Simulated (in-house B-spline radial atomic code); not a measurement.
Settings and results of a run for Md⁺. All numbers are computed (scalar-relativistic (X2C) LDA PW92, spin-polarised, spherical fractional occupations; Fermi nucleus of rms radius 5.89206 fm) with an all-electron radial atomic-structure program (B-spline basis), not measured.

Command:
```bash
python run_scf.py task.json out
```
Settings (nuclear radius in fm, mass in u):
```
Z                101
configuration    [Rn] 5f13 7s1
hamiltonian      x2c
method           lda,pw
spin_polarised   True
nucleus          fermi
rms_radius       5.89206
atomic_mass      258.09843
speed_of_light   137.035999084
```

Output (hartree, bohr):
```
 radial grid: 80 intervals, B-splines of order 8, outer radius 60 bohr

 iter        energy (Eh)    residual
    1      -35639.680529    2.17e+00
    2      -35638.043850    3.30e-01
    3      -35641.010853    2.28e-01
    4      -35642.500162    1.03e-01
    5      -35641.292832    2.10e-01
    6      -35642.961087    1.18e-02
    7      -35642.964888    1.08e-03
    8      -35642.964922    2.38e-04
    9      -35642.964925    2.73e-05
   10      -35642.964925    1.06e-06
   11      -35642.964925    1.01e-07

 total energy                    -35642.96492
 kinetic                           46252.0403
 electron-nucleus                 -94495.9268
 Hartree                           13163.1106
 exchange-correlation               -562.1890

 orbital      occ     eigenvalue          <r>       <r^2>       <1/r>       r_max
 1s up      1.000     -5340.7802    0.0108167 0.000172713     174.977    0.005658
 1s down    1.000     -5340.7796    0.0108167 0.000172713     174.977    0.005658
 2s up      1.000     -1035.8120    0.0483998  0.00285485     42.6026     0.04133
 2s down    1.000     -1035.8114    0.0483998  0.00285485     42.6026     0.04133
 2p up      3.000      -838.8872    0.0465009  0.00267472      28.205     0.03556
 2p down    3.000      -838.8867    0.0465008  0.00267471      28.205     0.03556
 3s up      1.000      -269.2442     0.127396   0.0187541     14.7251      0.1187
 3s down    1.000      -269.2388     0.127395   0.0187539     14.7252      0.1187
 3p up      3.000      -215.4922     0.133129   0.0207015     10.9876      0.1229
 3p down    3.000      -215.4866     0.133128   0.0207013     10.9877      0.1229
 3d up      5.000      -171.3277     0.123009   0.0176854     9.73622      0.1014
 3d down    5.000      -171.3231     0.123008    0.017685     9.73633      0.1014
 4s up      1.000       -72.2517     0.274814   0.0854645     6.15313      0.2635
 4s down    1.000       -72.2477     0.274815   0.0854647     6.15299      0.2635
 4p up      3.000       -54.6414     0.298565    0.101408     4.87166      0.2845
 4p down    3.000       -54.6376     0.298561    0.101404     4.87165      0.2845
 4d up      5.000       -38.0468     0.310439    0.110871     4.28967      0.2885
 4d down    5.000       -38.0426     0.310428    0.110861     4.28973      0.2885
 5s up      1.000       -16.8350      0.55663    0.346798     2.74934      0.5344
 5s down    1.000       -16.8191     0.556488    0.346625      2.7504      0.5343
 5p up      3.000       -11.1068     0.628866     0.44439     2.22257      0.5959
 5p down    3.000       -11.0876     0.628685     0.44415     2.22346      0.5958
 4f up      7.000       -21.9648     0.299918    0.104379     3.92928      0.2458
 4f down    7.000       -21.9591     0.299901    0.104363     3.92937      0.2458
 5d up      5.000        -5.4395     0.730461    0.606519     1.83518      0.6675
 5d down    5.000        -5.4178     0.730301    0.606311     1.83584      0.6672
 6s up      1.000        -2.5236      1.23205     1.69949      1.1155        1.12
 6s down    1.000        -2.5045      1.23283     1.70137     1.11432       1.121
 6p up      3.000        -1.2171      1.57464     2.80685     0.82677       1.366
 6p down    3.000        -1.1999       1.5725     2.79674    0.827174       1.367
 5f up      7.000        -0.4656      1.08829     1.48073     1.24447      0.8065
 5f down    6.000        -0.4441      1.08822     1.47883     1.24404      0.8063
 7s up      1.000        -0.3762      3.41065     13.0461     0.36764       2.973
```

Time taken, with all properties: 0.86 s on 1 thread of Arm Neoverse N1, on a shared host.

One-electron X2C: radii and densities carry no picture-change correction, so inner-shell <1/r> comes out high (for 1s by about 2 % at Z = 33, 5 % at 54, 10 % at 75, 30 % at 118) and <r> low.
